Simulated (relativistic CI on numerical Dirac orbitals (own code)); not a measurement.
What each ingredient does to the levels of Ra⁷¹⁺

Base calculation: Dirac-Coulomb-Breit CI, KLI orbitals optimised for each configuration, model QED (radiative potential, 1s self-energy scaled to tabulated hydrogen-like ionisation energies), unscaled Slater integrals.

Configuration list (outside the closed core [Ne]): 3s2 3p5, 3s2 3p4 3d, 3s 3p6, 3s 3p5 3d, 3s 3p4 3d2, 3p6 3d, 3s2 3p3 3d 4p, 3s2 3p4 4s, 3s 3p4 3d 4s, 3p6 4s, 3s2 3p4 4p, 3p6 4p, 3s2 3p4 4d, 3s2 3p4 4f, 3s 3p5 4s, 3p5 3d 4p, 3s 3p5 4p, 3s 3p5 4d, 3s 3p5 4f, 3s2 3p4 5s, 3s2 3p4 5p, 3s2 3p3 4s 4p, 3s2 3p4 5d, 3s2 3p4 5f, 3s2 3p4 5g, 3s 3p4 4s2, 3s 3p5 5s, 3s 3p5 5p, 3s2 3p3 3d2, 3s2 3p2 3d3, 3s 3p3 3d3, 3s2 3p2 3d2 4s, 3s2 3p2 3d2 4p, 3s2 3p2 3d2 4d, 3p5 3d2, 3p4 3d3, 3p4 3d2 4s, 3p4 3d2 4p, 3p4 3d2 4d, 3s2 3p3 3d 4s, 3s 3p3 3d2 4s, 3s2 3p2 3d 4s2, 3s2 3p2 3d 4s 4p, 3s2 3p2 3d 4s 4d, 3p5 3d 4s, 3p4 3d 4s2, 3p4 3d 4s 4p, 3p4 3d 4s 4d, 3s2 3p3 4s2, 3s 3p3 3d 4s2, 3s2 3p2 4s2 4p, 3s2 3p2 4s2 4d, 3s2 3p3 4p2, 3s2 3p2 3d 4p2, 3s 3p3 3d 4p2, 3s2 3p2 4s 4p2, 3s2 3p2 4p3, 3s2 3p2 4p2 4d. Double excitations out of closed p, d and f shells are left out; levels of such configurations are missing from the list, as are those of other unlisted configurations, and high levels can miss mixing partners. These lack a partner that the ground configuration has and come out too high: 3s2 3p4 4f, 3s 3p5 4p, 3s 3p5 4d, 3s 3p5 4f, 3s2 3p4 5s.

Variants: (1) configuration mixing switched off; (2) only the first 3 configurations. Shifts of the energy above 3s2 3p5 2P°_3/2, in eV, for the lowest level and the first level of each name with at least 55 % of one term (blank where a level changes its place among those of its configuration and J or its character, or is not in the variant):

| Level | Base | Δ(1) | Δ(2) |
| --- | --- | --- | --- |
| 3s2 3p5 2P°_3/2 | 0.00 | 0.00 | 0.00 |
| 3s2 3p4 3d 4F_9/2 | 476.27 | -3.67 | -3.67 |
| 3s2 3p4 3d 2P_1/2 | 487.53 | -0.45 | -2.26 |
| 3s2 3p4 3d 2D_5/2 | 513.42 | -2.88 | -2.88 |
| 3s2 3p5 2P°_1/2 | 814.21 | +2.28 | +2.28 |
| 3s 3p6 2S_1/2 | 1068.59 | +32.71 | -0.30 |
| 3s2 3p4 3d 4D_1/2 | 1096.17 | -3.96 | -1.39 |
| 3s2 3p4 3d 2G_7/2 | 1118.20 | -2.01 | -2.01 |
| 3s2 3p4 3d 2G_9/2 | 1294.32 | -1.80 | -1.80 |

At this charge energies of transitions that change n are usually good to better than 1 %, and those within a shell (Δn = 0) to a few per cent.

Ionisation energy from the two ground configurations alone: base 8880.22 eV. The NIST ASD value (theoretical) is 8880 eV.

LS names give the leading component of a level, which can be under half, so a name can repeat, a term be missing and a line seem to break the LS rules.

Timing: 3 timed runs behind this took 0.16 to 19 s of wall time each, on one thread of Intel Xeon Platinum 8175M (Skylake/Cascade Lake). The hosts were shared with other jobs.
